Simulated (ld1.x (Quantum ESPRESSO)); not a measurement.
## Transferability test, RRKJ potential for plutonium

ld1.x (Quantum ESPRESSO) 7.5 input, shortened:

```
&input
   title='Pu', zed=94., rel=2, dft='PBESOL', iswitch=3,
   config='[Rn] 5f6 6d0 7s2 7p0', rel_dist='average'
 /
 &inputp
   pseudotype=2, tm=.false., lloc=0,
   nlcc=.true., new_core_ps=.true., rcore=0.70
 /
4
6P  2  1   6.00   0.00  2.90  2.90  0.0
6D  3  2   0.00   0.00  0.85  0.85  0.0
5F  4  3   6.00   0.00  1.15  1.15  0.0
6S  1  0   2.00   0.00  1.45  1.45  0.0
 &test
   configts(1)='5f6 6s2 6p6 6d0 7s2 7p0'
 /
```

Open shells are filled in proportion to 2j + 1 (rel_dist='average').

Occupied shells without a wave of their own: 7s. They enter only through the test configuration that unscreens the potential, and ld1.x also counts them in the model core charge.

Energies are relative to the spin-unpolarised reference configuration 5f6 6s2 6p6 6d0 7s2 7p0; without spin polarisation the order of configurations can differ from experiment. Not all tests gave a result: 3 of 7 tests not solved or not reliable. Left out of the table: 5f6 6s2 6p6 6d0.5 7s1.5 7p0 (pseudo-atom not self-consistent, printed error -1924 eV); 5f6 6s2 6p6 6d1 7s0 7p0 (solver errors, printed error -4.2 eV); 5f5 6s2 6p6 6d1 7s1 7p0 (pseudo-atom not self-consistent, printed error -1926 eV).

ld1.x takes every shell without a wave as core, so the model core holds the 7s electrons as well and exchange and correlation see them twice. This cancels in the reference configuration, but the file is broken for other ones, and its errors say nothing about a proper core correction.

| valence configuration | charge | ΔE all-electron (eV) | error AE − PS (meV) |
| --- | --- | --- | --- |
| 5f6 6s2 6p6 6d0 7s1 7p0 | +1 | 6.378 | -211 |
| 5f6 6s2 6p6 6d0 7s0 7p0 | +2 | 18.041 | -829 |
| 5f5 6s2 6p6 6d0 7s0 7p0 | +3 | 39.495 | -1110 |
| 5f6 6s1 6p6 6d0 7s2 7p0 | +1 | 53.940 | -23 |

These tests converged, but a pseudo level misses the all-electron one widely, so the file describes the atom poorly there or has found another state: 5f6 6s2 6p6 6d0 7s0 7p0: empty 7s by 7.7 eV.

An occupied level of the Bessel-basis test differs from the generator's by 0.93 Ry, so cutoffs and ghosts were not judged. The 6d radius (0.85 bohr) lies inside the outermost node of the all-electron wave (1.03 bohr), which a nodeless pseudo-wave cannot match soundly.

Timing: the run behind this took 11 s (wall time) on one thread (processor not recorded).
